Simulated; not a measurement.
Values are calculated unless marked as measured or tabulated.
Ge IV, configuration [Ar] 3d10 4s1.

Level of theory: scalar-relativistic Kohn-Sham, BLYP, spin-polarised, spherical densities, point nucleus; open shells are filled with parallel spins first (a radial shooting solver on a logarithmic mesh with Libxc functionals).

Energy parts (Ry):
total: -4194.24921
kinetic: 4270.55568
electron-nucleus: -10035.52295
Hartree: 1728.88582
exchange-correlation: -158.16776

Orbitals (lengths in bohr, moments of r in powers of bohr; r(max) is where P^2 peaks):
orbital	occ.	eigenvalue (Ry)	<1/r>	r(max)
1s up	1	-808.3903	32.38	0.03073
1s down	1	-808.3840	32.38	0.03073
2s up	1	-103.3458	7.106	0.1760
2s down	1	-103.3426	7.106	0.1760
2p up	3	-90.64764	6.969	0.1411
2p down	3	-90.64395	6.969	0.1411
3s up	1	-14.86397	2.284	0.5422
3s down	1	-14.85549	2.285	0.5423
3p up	3	-10.98511	2.131	0.5428
3p down	3	-10.97496	2.132	0.5428
3d up	5	-4.63800	1.791	0.5026
3d down	5	-4.61990	1.798	0.5023
4s up	1	-3.03452	0.7127	1.623
4s down	0	-2.94401	0.7104	1.620
4p up	0	-2.26556	0.6095	1.860
4p down	0	-2.18320	0.6021	1.871
4d up	0	-1.26039	0.4315	2.642

The highest occupied level is 4s up at -41.287 eV. The density falls to 0.001 e/bohr^3 at r = 3.03 bohr.

Time and hardware: the calculation behind this took 0.26 s of wall time on one thread (processor not recorded).
